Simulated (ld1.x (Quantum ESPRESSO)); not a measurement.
## Cutoff test, H, ultrasoft

| Item | Value |
| --- | --- |
| Element | H (Z = 1) |
| Generator | ld1.x (Quantum ESPRESSO) 7.5 |
| Type | ultrasoft |
| Functional | PBE |
| Relativity | scalar-relativistic |
| Frozen core | none |
| Valence charge | 1 |
| Reference configuration | 1s1 |
| Partial waves | 1s (bound): rcut 0.70, rcutus 1.00 bohr; 1s channel at 0.85 Ry: rcut 0.70, rcutus 1.00 bohr; 2p channel at 0.2 Ry: rcut 0.75, rcutus 0.90 bohr; 2p channel at 0.8 Ry: rcut 0.75, rcutus 0.90 bohr |
| Local potential | all-electron potential smoothed inside 0.95 bohr (lloc = -1) |
| Core correction | none |
| Augmentation charge | built from norm-conserving waves at rcut, not smoothed further |

The pseudo-atom Hamiltonian at the reference potential is diagonalised in spherical Bessel functions j_l(qr) that vanish at 20 bohr, with q² up to the cutoff. All-electron valence levels (Ry): 1s -0.4772.

Task: How do the lowest levels (Ry) of each channel move with the cutoff, and are there ghosts?

Result:

```
cutoff (Ry)     s #1    p #1    d #1    f #1    f #2  Σ f·Δε (mRy)
          8  -0.4292  0.0294  0.0773  0.1194  0.2591          48.0
         12  -0.4531  0.0294  0.0773  0.1194  0.2591          24.1
         18  -0.4681  0.0294  0.0773  0.1194  0.2591           9.1
         25  -0.4735  0.0294  0.0773  0.1194  0.2591           3.7
         35  -0.4765  0.0294  0.0773  0.1194  0.2591           0.7
         45  -0.4771  0.0294  0.0773  0.1194  0.2591           0.1
        400  -0.4772  0.0294  0.0773  0.1194  0.2591           0.0
```

Result: no extra level below or beside the all-electron valence levels (s, p, d, f tested); 10 mRy is reached at 18 Ry and 1 mRy at 35 Ry.

Run time: the run behind this took 0.35 s of wall time on one thread (processor not recorded).
